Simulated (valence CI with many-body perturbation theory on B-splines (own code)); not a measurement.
Which ion has this spectrum?

A relativistic CI+MBPT calculation for an atom or ion with 32 electrons gives these levels (Ry):

| J | Parity | E | g |
| --- | --- | --- | --- |
| 0 | even | 0.00 |  |
| 1 | even | 62.47 | 1.49 |
| 2 | even | 62.97 | 1.15 |
| 2 | odd | 77.52 | 1.50 |
| 1 | odd | 79.27 | 1.12 |
| 2 | odd | 83.55 | 0.75 |
| 1 | odd | 86.09 | 0.84 |
| 2 | odd | 96.32 | 1.28 |
| 3 | odd | 96.50 | 1.10 |
| 1 | even | 98.76 | 0.47 |
| 2 | even | 99.31 | 1.10 |
| 3 | even | 111.20 | 1.33 |
| 2 | even | 112.24 | 1.04 |
| 3 | even | 118.46 | 0.81 |

The energies are calculated, and their last digits are not significant.

**Question.** Which is it?
A. Hs76+
B. Cn80+
C. Nh81+
D. Ds78+

**Answer.** D. Ds78+, ground level (4s^2 4p1/2^2) J=0.

Time and hardware: the calculation behind this needed 2.2 min (wall time) on one thread of Arm Neoverse V2. The host was shared with other jobs.
